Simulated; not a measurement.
Nudged elastic band run: BClFH₃O

Input file:

```yaml
crystal:
  periodic: [false, false, false]
  atoms:
    - { symbol: B, position_ang: [-0.148465, -0.410385, -0.024402] }
    - { symbol: O, position_ang: [-0.389436, 0.102833, 1.215346] }
    - { symbol: H, position_ang: [-1.114885, -0.348558, 1.691444] }
    - { symbol: H, position_ang: [0.719464, 0.079469, -0.708472] }
    - { symbol: F, position_ang: [-0.872063, -1.44495, -0.460627] }
    - { symbol: Cl, position_ang: [0.691268, 3.068271, 1.635488] }
    - { symbol: H, position_ang: [0.241718, 1.838021, 1.610723] }
basis:
  gaussian: { orbitals: def2-SVP }
hamiltonian:
  xc: pbe
  dispersion: d4
neb:
  order_check: false
  images: 7
  f_tol: 0.03
  max_iterations: 60
  final_atoms:
    - { symbol: B, position_ang: [0.08046349, 0.39517675, 0.03247758] }
    - { symbol: O, position_ang: [-0.0366961, -0.01459695, 1.69861561] }
    - { symbol: H, position_ang: [-0.9359969, -0.40602401, 1.76556419] }
    - { symbol: H, position_ang: [1.10809924, -0.12552988, -0.35095727] }
    - { symbol: F, position_ang: [-1.10426763, -0.0969197, -0.44547261] }
    - { symbol: Cl, position_ang: [0.12798549, 2.24422422, 0.1677862] }
    - { symbol: H, position_ang: [-0.11198659, 0.88837057, 2.0914863] }
  initial_path:
    images:
      - { positions_ang: [[-0.148465, -0.410385, -0.024402], [-0.389436, 0.102833, 1.215346], [-1.114885, -0.348558, 1.691444], [0.719464, 0.079469, -0.708472], [-0.872063, -1.44495, -0.460627], [0.691268, 3.068271, 1.635488], [0.241718, 1.838021, 1.610723]] }
      - { positions_ang: [[-0.09690359, -0.31941957, -0.00770774], [-0.30565251, 0.09805686, 1.36000108], [-1.07969156, -0.31258777, 1.79240132], [0.82049011, 0.04628442, -0.65304923], [-0.91414728, -1.11789498, -0.51655949], [0.53007398, 2.81318475, 1.36918478], [0.17343184, 1.6770773, 1.61522926]] }
      - { positions_ang: [[-0.04534218, -0.22845414, 0.00898653], [-0.22186901, 0.09328071, 1.50465616], [-1.04449812, -0.27661755, 1.89335865], [0.92151623, 0.01309984, -0.59762646], [-0.95623156, -0.79083996, -0.57249197], [0.36887996, 2.5580985, 1.10288157], [0.10514568, 1.51613359, 1.61973553]] }
      - { positions_ang: [[0.00621922, -0.13748871, 0.02568079], [-0.13808552, 0.08850457, 1.64931125], [-1.00930468, -0.24064732, 1.99431597], [1.02254234, -0.02008474, -0.54220369], [-0.99831584, -0.46378494, -0.62842446], [0.20768593, 2.30301225, 0.83657835], [0.03685953, 1.35518989, 1.62424179]] }
      - { positions_ang: [[0.05778063, -0.04652327, 0.04237506], [-0.05430202, 0.08372842, 1.79396633], [-0.97411123, -0.20467709, 2.0952733], [1.12356846, -0.05326932, -0.48678092], [-1.04040012, -0.13672993, -0.68435695], [0.04649191, 2.047926, 0.57027513], [-0.03142663, 1.19424618, 1.62874805]] }
      - { positions_ang: [[0.06345135, 0.06390173, 0.03990069], [-0.04990054, 0.05914708, 1.77012865], [-0.96458265, -0.25501382, 2.01284602], [1.11970116, -0.07133446, -0.45282501], [-1.056367, -0.12677737, -0.62463586], [0.06686531, 2.09700056, 0.4696529], [-0.05156662, 1.11777728, 1.74443262]] }
      - { positions_ang: [[0.06912206, 0.17432674, 0.03742632], [-0.04549906, 0.03456574, 1.74629097], [-0.95505407, -0.30535055, 1.93041874], [1.11583385, -0.0893996, -0.4188691], [-1.07233388, -0.11682481, -0.56491478], [0.0872387, 2.14607511, 0.36903067], [-0.07170661, 1.04130838, 1.86011718]] }
      - { positions_ang: [[0.07479277, 0.28475174, 0.03495195], [-0.04109758, 0.00998439, 1.72245329], [-0.94552548, -0.35568728, 1.84799146], [1.11196655, -0.10746474, -0.38491318], [-1.08830075, -0.10687226, -0.50519369], [0.10761209, 2.19514967, 0.26840843], [-0.0918466, 0.96483948, 1.97580174]] }
      - { positions_ang: [[0.08046349, 0.39517675, 0.03247758], [-0.0366961, -0.01459695, 1.69861561], [-0.9359969, -0.40602401, 1.76556419], [1.10809924, -0.12552988, -0.35095727], [-1.10426763, -0.0969197, -0.44547261], [0.12798549, 2.24422422, 0.1677862], [-0.11198659, 0.88837057, 2.0914863]] }
```

Launched with:

```bash
$ dft run input.yaml --threads 1 --pin off --max-ram 2048MiB --backend cpu --events-out ev --progress --plain --runs-dir out
```

Output, in part (warnings, iteration lines, the closing report on the highest movable image, with atoms numbered from 0):

```
NEB end point (image 0): max|allowed force component| = 2.045e-2 eV/Å (the criterion of neb.relax_end_points is 1.000e-2)
NEB end point (image 8): max|allowed force component| = 1.627e-2 eV/Å (the criterion of neb.relax_end_points is 1.000e-2)
NEB iter   1: max|band force component| = 6.102e0 eV/Å  barrier→ = 2.2275 eV  barrier← = 2.0626 eV  Δτ_max = 0.1930 Å  (219 SCF iters)
NEB iter   2: max|band force component| = 3.437e0 eV/Å  barrier→ = 0.9891 eV  barrier← = 0.8243 eV  Δτ_max = 0.1962 Å  (219 SCF iters)
NEB iter   3: max|band force component| = 1.386e0 eV/Å  barrier→ = 0.7899 eV  barrier← = 0.6250 eV  Δτ_max = 0.1960 Å  (200 SCF iters)
NEB iter   4: max|band force component| = 2.664e0 eV/Å  barrier→ = 0.9607 eV  barrier← = 0.7958 eV  Δτ_max = 0.0985 Å  (200 SCF iters)
NEB iter   5: max|band force component| = 2.072e0 eV/Å  barrier→ = 0.8721 eV  barrier← = 0.7072 eV  Δτ_max = 0.0980 Å  (189 SCF iters)
NEB iter   6: max|band force component| = 1.802e0 eV/Å  barrier→ = 0.7529 eV  barrier← = 0.5880 eV  Δτ_max = 0.0960 Å  (195 SCF iters)
NEB iter   7: max|band force component| = 1.036e0 eV/Å  barrier→ = 0.7328 eV  barrier← = 0.5679 eV  Δτ_max = 0.0983 Å  (194 SCF iters)
NEB iter   8: max|band force component| = 8.252e-1 eV/Å  barrier→ = 0.6802 eV  barrier← = 0.5153 eV  Δτ_max = 0.0980 Å  (194 SCF iters)
NEB iter   9: max|band force component| = 5.530e-1 eV/Å  barrier→ = 0.6588 eV  barrier← = 0.4939 eV  Δτ_max = 0.0458 Å  (188 SCF iters)
NEB iter  10: max|band force component| = 3.940e-1 eV/Å  barrier→ = 0.6408 eV  barrier← = 0.4759 eV  CI = image 6  Δτ_max = 0.0559 Å  (190 SCF iters)
NEB iter  11: max|band force component| = 2.615e-1 eV/Å  barrier→ = 0.6608 eV  barrier← = 0.4959 eV  CI = image 6  Δτ_max = 0.0224 Å  (183 SCF iters)
NEB iter  12: max|band force component| = 1.396e-1 eV/Å  barrier→ = 0.6580 eV  barrier← = 0.4932 eV  CI = image 6  Δτ_max = 0.0147 Å  (187 SCF iters)
NEB iter  13: max|band force component| = 3.538e-2 eV/Å  barrier→ = 0.6576 eV  barrier← = 0.4927 eV  CI = image 6  Δτ_max = 0.0225 Å  (189 SCF iters)
NEB iter  14: max|band force component| = 2.251e-2 eV/Å  barrier→ = 0.6575 eV  barrier← = 0.4926 eV  CI = image 6  Δτ_max = 0.0000 Å  (334 SCF iters)
Total energy: -17994.93035388 eV, -661.3014931031 hartree
Atom 0 at     0.041055     0.095675     0.145860 Å, force    -0.004386    -0.008051    -0.004029 eV/Å
Atom 1 at    -0.052679    -0.072616     1.633518 Å, force     0.001146     0.006577     0.006695 eV/Å
Atom 2 at    -0.975373    -0.310552     1.866167 Å, force     0.003949    -0.002714    -0.004091 eV/Å
Atom 3 at     1.119342    -0.121929    -0.351785 Å, force     0.000388     0.000160     0.001207 eV/Å
Atom 4 at    -1.101292    -0.200532    -0.491071 Å, force     0.002261     0.007086     0.003078 eV/Å
Atom 5 at     0.089453     2.300577     0.545293 Å, force     0.000462    -0.000636     0.000451 eV/Å
Atom 6 at     0.007096     1.194078     1.611518 Å, force    -0.003820    -0.002422    -0.003312 eV/Å
Dipole moment:    -0.219241    -0.265081     0.416737 e Å
```

It converged. A vibrational analysis at the climbing image gives one clearly imaginary mode, 808i cm⁻¹: a first-order saddle point. The orbitals stay closed-shell, which can raise the energy where a bond breaks towards radicals; this wasn't checked here.

Final band (atoms are numbered from 1 in the order of the input):

```tsv
image	path coordinate (Å)	energy (kcal/mol)	Cl6–H7 (Å)	B1–Cl6 (Å)	O2–H7 (Å)
0	0.00	0.0	1.31	3.94	1.89
1	0.47	0.1	1.31	3.85	1.90
2	0.93	0.2	1.31	3.68	1.94
3	1.40	0.3	1.31	3.47	2.00
4	1.87	1.0	1.31	3.12	1.98
5	2.34	5.6	1.34	2.66	1.70
6	2.80	15.2	1.54	2.24	1.27
7	3.21	7.1	1.91	1.97	1.03
8	3.62	3.8	2.37	1.85	0.99
```

Time of the run: 3.1 min on 1 thread of Arm Neoverse V1, on a shared host, peak memory 0.15 GiB.
